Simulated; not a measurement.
Species: the radon ion Rn62+. Configuration: [Ar] 3d6 (the NIST ground configuration). Method: non-relativistic Kohn-Sham, TPSS, spin-polarised, spherical densities, point nucleus; open shells are filled with parallel spins first (spin-orbit coupling, left out, can overturn this in heavy ions); meta-GGA in the generalised Kohn-Sham scheme; relativity is left out, which matters for an element this heavy; computed with a radial shooting solver on a logarithmic mesh with Libxc functionals.

Normalised radial functions P(r) = r R(r), r in bohr:

```
   r/bohr * 3s down, o 3p up, + 3p down (the largest magnitude, 2.75, reaches the edge; | marks zero, & curves that meet)
 0.001005                             & *
 0.001124                             &  *
 0.001257                             &  *
 0.001395                             &  *
  0.00156                             &   *
 0.001745                             &   *
 0.001936                             &   *
 0.002165                             &    *
 0.002403                             &    *
 0.002688                             &     *
 0.003006                             |&    *
 0.003336                             |&    *
 0.003731                             |&     *
 0.004173                             |&     *
  0.00463                             |&      *
 0.005179                             |&      *
 0.005793                             | &      *
 0.006428                             | &      *
  0.00719                             |  &     *
 0.008042                             |  &      *
 0.008923                             |   &     *
 0.009981                             |   &     *
  0.01116                             |    &   *
  0.01239                             |     &  *
  0.01385                             |      &*
   0.0155                             |      *&
   0.0172                             |    *   &
  0.01923                             |  *       &
  0.02134                             |*          &
  0.02387                            *|            &
   0.0267                         *   |             &
  0.02963                      *      |              &
  0.03314                   *         |               &
  0.03706                 *           |               &
  0.04113               *             |               &
    0.046             *               |              &
  0.05145             *               |            &
  0.05709              *              |          &
  0.06386                *            |      &
  0.07142                   *         | &
  0.07925                        *  & |
  0.08864                     &       |*
  0.09915               &             |      *
     0.11           &                 |            *
   0.1231      &                      |                  *
   0.1376   &                         |                       *
   0.1527  &                          |                         *
   0.1708   &                         |                          *
   0.1895     &                       |                         *
    0.212        &                    |                      *
   0.2371            &                |                  *
   0.2631                &            |             *
   0.2943                    &        |         *
   0.3292                       &     |     *
   0.3653                          &  |   *
   0.4086                           & | *
    0.457                            &|*
   0.5071                             &
   0.5672                             &
```

3s down: eigenvalue -7327.3 eV, 2 radial nodes at r = 0.0226, 0.0877 bohr, <r> = 0.177 bohr, 90 % of the charge inside 0.256 bohr. 3p up: eigenvalue -7133.1 eV, 1 radial node at r = 0.0754 bohr, <r> = 0.167 bohr, 90 % of the charge inside 0.247 bohr. 3p down: eigenvalue -7107.9 eV, 1 radial node at r = 0.0754 bohr, <r> = 0.167 bohr, 90 % of the charge inside 0.247 bohr.

Timing: the run behind this took 0.12 s of wall time on one thread (processor not recorded).
